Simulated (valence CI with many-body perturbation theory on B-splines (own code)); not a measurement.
# Hyperfine factors and g values of Bh⁶⁸⁺

Computed by valence CI with perturbative core correlation (CI+MBPT): three valence electrons over a frozen Dirac-Fock core [Kr], radial functions for each j: 9 s, 9 p, 10 d, 8 f, 5 g, 3 h, 1 i, with the one-electron correlation potential Σ1 (screened to all orders), the two-electron term Σ2, the three-electron term Σ3, Breit, model QED; selected single and double excitations, second order for the rest (own B-spline code, finite nucleus).

No measured spectrum was set against this ion. As an estimate, large intervals hold to a few tenths of a per cent, small ones and those within an open d or f shell to about a per cent. The list stops below the first excitations out of the core. Only levels of the ground parity were solved; by the run's estimate the other parity begins above the list, which can be wrong where configurations are misplaced.

A/g_I is the dipole constant over the nuclear g factor μ/I (μ in nuclear magnetons, uniformly magnetised nucleus), B/Q the quadrupole constant per barn. Both hold the static response of the core; the bare values leave it out. Large factors of s and p1/2 electrons are usually good to 5 to 10 %; those of open d and f shells near neutrality can be off by tens of per cent, and small factors of p3/2, d and f electrons come from cancelling terms and can be off by a factor of two or in sign, in half-filled shells by more. B is blank for J = 1/2, where it vanishes, and for nearly pure S terms. Energies count from the lowest level.

Levels are named by their leading jj configuration (3d3/2^4 stands for four electrons in 3d with j = 3/2), which in mixed levels can hold well under half, so a name can repeat and another be missing. Letters in brackets count levels of one name in rising energy.

```tsv
Level	E (cm⁻¹)	g	A/g_I (MHz)	A/g_I bare	B/Q (MHz/b)	B/Q bare
(4d3/2^3) J=3/2	0	0.763	130000	128000	-103000	-100000
(4d3/2^2 4d5/2) J=5/2 [a]	980810	1.060	70200	71100	-57300	-56000
(4d3/2^2 4d5/2) J=3/2	1008800	1.145	55000	56700	-10800	-10400
(4d3/2^2 4d5/2) J=9/2	1034700	1.017	81400	82000	101000	96500
(4d3/2^2 4d5/2) J=7/2	1038900	1.025	78900	79500	43600	41700
(4d3/2^2 4d5/2) J=1/2	1039100	1.758	-70800	-63400		
(4d3/2^2 4d5/2) J=5/2 [b]	1169200	1.190	46300	48500	167000	161000
```

Time and hardware: the calculation behind this took 45 s of wall time on one thread of Arm Neoverse V2. The host was shared with other jobs, which can slow a run.
